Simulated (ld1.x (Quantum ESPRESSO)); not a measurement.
## Configuration tests for Ni (TM)

* Element: Ni (Z = 28)
* Generator: ld1.x (Quantum ESPRESSO) 7.5
* Type: norm-conserving Troullier–Martins (Kleinman–Bylander form)
* Functional: PBEsol
* Relativity: scalar-relativistic
* Frozen core: [Ar]
* Valence charge: 10
* Reference configuration: 3d8 4s2 4p0
* Partial waves: 4s (bound): rc 2.45 bohr; 4p (bound, empty): rc 2.85 bohr; 3d (bound): rc 1.05 bohr
* Local potential: all-electron potential smoothed inside 1.50 bohr (lloc = -1)
* Core correction: Bessel-smoothed model core, default radius (core density twice the valence density)

Energies are relative to the spin-unpolarised reference configuration 3d8 4s2 4p0; without spin polarisation the order of configurations can differ from experiment. Not all tests gave a result: 2 of 7 tests not solved or not reliable. Left out of the table: 3d7 4s2 4p0 (solver errors, printed error -804 eV); 3d7 4s2 4p1 (solver errors, printed error -875 eV).

```tsv
valence configuration	charge	ΔE all-electron (eV)	error AE − PS (meV)
3d8 4s1 4p0	+1	9.337	+27
3d8 4s0 4p0	+2	26.597	-59
3d7 4s0 4p0	+3	64.034	-218
3d8 4s1.5 4p0	+0.5	3.727	+5.2
3d8 4s1 4p1	0	4.630	+3.1
```

Cost: the calculation behind this took 1.6 s on one thread (processor not recorded).
